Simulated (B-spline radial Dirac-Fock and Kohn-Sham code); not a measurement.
These are calculated numbers from a B-spline atomic structure program; the model is Dirac-Fock orbitals of the configuration average with a finite nucleus.

**Question.** This computed X-ray form factor belongs to an atom or ion in its tabulated ground configuration. Which?

| sin θ/λ (Å⁻¹) | f₀ |
| --- | --- |
| 0.07 | 22.992 |
| 0.16 | 22.958 |
| 0.3 | 22.854 |
| 0.46 | 22.658 |
| 0.69 | 22.240 |
| 2.41 | 15.813 |
| 2.97 | 13.422 |
| 4.5 | 8.567 |
| 5.54 | 6.803 |

**Answer.** Db⁸²⁺, with 23 electrons in [Ar] 3d5. f₀ tends to the number of electrons as s goes to zero, which the first rows give only roughly, and the rate of fall reflects the nuclear charge, 105.
